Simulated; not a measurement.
Isomers of CH6F2Si2, relaxed with PBE0-D4/def2-TZVP; electronic energies, one conformer each and not always the lowest. Functionals use def2-TZVPP; CBS adds triple-zeta CCSD(T) − MP2 to the MP2 limit of def2-TZVPP and def2-QZVPP.

Q: Order them by energy at frozen-core CCSD(T)/CBS, lowest first. (An estimate is asked.)
A. `C[SiH](F)[SiH2]F`
B. `F[SiH2]C(F)[SiH3]`
C. `C[SiH2][SiH](F)F`
D. `C[Si](F)(F)[SiH3]`
E. `FC(F)[SiH2][SiH3]`

A: D (0.0 kcal/mol), C (3.9 kcal/mol), A (9.2 kcal/mol), B (68.2 kcal/mol), E (111.0 kcal/mol).

Q: How do MP2/CBS(def2), r2SCAN-D4, B3LYP, PBE0-D4 place them (kcal/mol, against `C[Si](F)(F)[SiH3]`)? (Best estimate.)

A: The calculation gave: 
```csv
isomer,MP2/CBS(def2),r2SCAN-D4,B3LYP,PBE0-D4
`F[SiH2]C(F)[SiH3]`,69.7,68.6,66.3,68.0
`C[SiH](F)[SiH2]F`,8.8,10.0,8.7,9.6
`FC(F)[SiH2][SiH3]`,115.9,107.8,106.5,105.0
`C[SiH2][SiH](F)F`,3.5,4.5,3.8,4.2
```

B3LYP here is the variant with VWN-RPA as its local correlation; programs differ in this.

Wall-clock times of runs on species here (11 atoms): PBE0-D4/def2-TZVPP single point (5 runs), 1.4 to 3.4 s each; CCSD(T)/def2-TZVPP single point (5 runs), 55 s to 3.3 min each. They ran on 4 threads of AMD EPYC 9R45 or Arm Neoverse V1. The hosts were shared, and the program was a development build.
